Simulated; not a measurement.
Reactions of C2H4BClF2, SMILES `CC(Cl)B(F)F`.

Gas-phase electronic energies from the program, PBE0-D4/def2-TZVP geometries. CCSD(T)/CBS adds triple-zeta CCSD(T) − MP2 to the extrapolated MP2 energy (def2 sets, frozen cores). This one scheme is used for every species. For Se outer-core shells are correlated without core-valence functions, which leaves a few kJ/mol of doubt a bond. Scalar relativity is left out up to krypton. One conformer a species, not always the lowest.

Order these by ΔE at CCSD(T)/CBS, lowest first. (An estimate is asked.)
A. `CC(Cl)B(F)F` + HCl → `FB(F)Cl` + `CCCl`
B. `CC(Cl)B(F)F` + HCl → `CC(Cl)Cl` + `FBF`
C. `CC(Cl)B(F)F` + `N[SiH3]` → `FB(F)N[SiH3]` + `CCCl`
D. `CC(Cl)B(F)F` + CH₄ → `CC(C)B(F)F` + HCl
E. `CC(Cl)B(F)F` + `CCC=O` → `O=CB(F)F` + `CCC(C)Cl`
F. `CC(Cl)B(F)F` + H₂O → `OB(F)F` + `CCCl`
G. `CC(Cl)B(F)F` + H₂Se → `FB(F)[SeH]` + `CCCl`

F (-128.4 kJ/mol), C (-116.7 kJ/mol), A (-75.6 kJ/mol), G (-55.6 kJ/mol), D (-14.3 kJ/mol), E (+32.4 kJ/mol), B (+58.4 kJ/mol).

Largest T1 diagnostic: 0.015, for `O=CB(F)F`.

Wall times of runs on species here: PBE0-D4/def2-TZVP vibrational analysis (17 runs), 0.8 s to 3.1 min each. They ran on 2 to 4 threads of various AMD EPYC, Arm Neoverse and Intel Xeon processors (where recorded). Some shared hosts; development build.
